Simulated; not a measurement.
Consider the hydrogenolysis of a B–C bond: `C=CB1C[SiH2]1` + H₂ → `B1C[SiH2]1` + ethylene.

Isolated molecules relaxed with PBE0-D4/def2-TZVP; ΔE leaves out vibrations. CCSD(T)/CBS adds triple-zeta CCSD(T) − MP2 to the extrapolated MP2 energy (def2 sets, frozen cores). This one scheme is used for every species. Functionals use def2-TZVPP. B3LYP here is the variant with VWN-RPA as its local correlation; programs differ in this. One conformer a species, not always the lowest.

```csv
level,ΔE (kcal/mol),difference from CCSD(T)/CBS
PBE-D4,3.0,1.9
r2SCAN-D4,2.7,1.6
PBE0-D4,2.2,1.1
B3LYP-D4,1.8,0.7
ωB97X-V,0.9,-0.2
ωB97M-V,0.8,-0.3
B2PLYP,0.4,-0.7
PBE,1.4,0.3
r2SCAN,2.2,1.1
PBE0,0.8,-0.3
B3LYP,-0.8,-1.9
HF/def2-TZVPP,-3.3,-4.4
MP2/def2-TZVPP,2.9,1.8
SCS-MP2/def2-TZVPP,1.2,0.1
CCSD/def2-TZVPP,-0.2,-1.3
CCSD(T)/def2-TZVPP,0.9,-0.2
HF/def2-QZVPP,-3.3,-4.4
MP2/def2-QZVPP,2.9,1.8
SCS-MP2/def2-QZVPP,1.3,0.2
HF/CBS(def2),-3.3,-4.4
MP2/CBS(def2),3.0,1.9
CCSD/CBS(def2),-0.1,-1.2
CCSD(T)/CBS,1.1,0
```

Largest T1 diagnostic among the species: 0.014.

The D4 term adds +2.6 kcal/mol with B3LYP and +1.5 kcal/mol with PBE0; it sums over pairs of atoms, weighted by their polarisabilities, and B3LYP, whose exchange is more repulsive, gets the larger term. In def2-TZVPP, CCSD(T) changes the Hartree–Fock value by +4.2 kcal/mol (the triples alone add +1.1 kcal/mol) and MP2 changes it by +6.1 kcal/mol.

CCSD(T)/CBS has its own doubt, a few kJ/mol and more with outer-core shells, so smaller differences from it don't rank the levels.

Wall times of runs on species here (2 to 12 atoms): PBE-D4/def2-TZVPP single point (4 runs), 0.1 to 2.7 s each; r2SCAN-D4/def2-TZVPP single point (4 runs), 0.2 to 5 s each; wB97M-V/def2-TZVPP single point (4 runs), 0.15 to 12 s each; MP2/def2-QZVPP single point (2 runs), 12 to 26 s each. They ran on 2 to 4 threads of AMD EPYC 7R13 or Arm Neoverse V2 (where recorded). Some hosts were shared, and the program was a development build.
